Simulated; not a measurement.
Reaction 4 R1 + R2 → P1, each structure at its B3LYP-D3(BJ)/def2-TZVP stationary point, reached from a drawn start (curvature not checked).
P1, ClH9O4 (SMILES O.O.O.[Cl-].[OH3+]) (charge 0, multiplicity 1):
```json
[
 {"atom": "O", "x (Å)": "0.0192", "y (Å)": "-0.0137", "z (Å)": "-1.4487"},
 {"atom": "H", "x (Å)": "0.9683", "y (Å)": "-0.0371", "z (Å)": "-1.0331"},
 {"atom": "H", "x (Å)": "-0.4209", "y (Å)": "0.7980", "z (Å)": "-0.9970"},
 {"atom": "H", "x (Å)": "-0.4562", "y (Å)": "-0.8303", "z (Å)": "-1.0359"},
 {"atom": "O", "x (Å)": "2.1456", "y (Å)": "-0.1312", "z (Å)": "-0.0818"},
 {"atom": "H", "x (Å)": "1.6641", "y (Å)": "-0.1495", "z (Å)": "0.7894"},
 {"atom": "H", "x (Å)": "2.7881", "y (Å)": "0.5844", "z (Å)": "-0.0315"},
 {"atom": "O", "x (Å)": "-0.8419", "y (Å)": "1.8655", "z (Å)": "0.0267"},
 {"atom": "H", "x (Å)": "-0.6284", "y (Å)": "1.3793", "z (Å)": "0.8717"},
 {"atom": "H", "x (Å)": "-1.7339", "y (Å)": "2.2165", "z (Å)": "0.1120"},
 {"atom": "O", "x (Å)": "-0.9638", "y (Å)": "-1.9037", "z (Å)": "-0.0759"},
 {"atom": "H", "x (Å)": "-0.7176", "y (Å)": "-1.4902", "z (Å)": "0.7965"},
 {"atom": "H", "x (Å)": "-1.8811", "y (Å)": "-2.1876", "z (Å)": "-0.0139"},
 {"atom": "Cl", "x (Å)": "0.0588", "y (Å)": "-0.1006", "z (Å)": "2.1218"}
]
```
R1: H2O (SMILES O), charge 0, multiplicity 1.
R2: HCl (SMILES Cl), charge 0, multiplicity 1.

P less R. No zero-point or thermal terms. One arrangement of each flexible species, with no search for the lowest. No counterpoise correction.

Cores are frozen in the correlated methods.

The values were computed with an electronic-structure code (Gaussian orbitals). Each number belongs to the level named beside it.

Total energies in hartree:

```tsv
structure	PBE/def2-TZVPPD	B3LYP/def2-TZVPPD	CCSD(T)/aug-cc-pV(D+d)Z
P1	-766.228356	-766.767291	-765.430044
R1	-76.383563	-76.469448	-76.273845
R2	-460.629111	-460.837754	-460.279683
```

Question: Work out the reaction energy at each level in kcal/mol (1 hartree = 627.50947 kcal/mol), and say how far PBE/def2-TZVPPD lies from CCSD(T)/aug-cc-pV(D+d)Z.

Answer: 
- PBE/def2-TZVPPD: (-766.228356) − (-460.629111) − 4 × (-76.383563) = -0.064993 hartree = -40.78 kcal/mol
- B3LYP/def2-TZVPPD: (-766.767291) − (-460.837754) − 4 × (-76.469448) = -0.051745 hartree = -32.47 kcal/mol
- CCSD(T)/aug-cc-pV(D+d)Z: (-765.430044) − (-460.279683) − 4 × (-76.273845) = -0.054981 hartree = -34.50 kcal/mol
PBE/def2-TZVPPD less CCSD(T)/aug-cc-pV(D+d)Z: -6.28 kcal/mol. CCSD(T)/aug-cc-pV(D+d)Z is the level counted from, the highest shown, and no exact or measured value.

The program is an electronic-structure code.
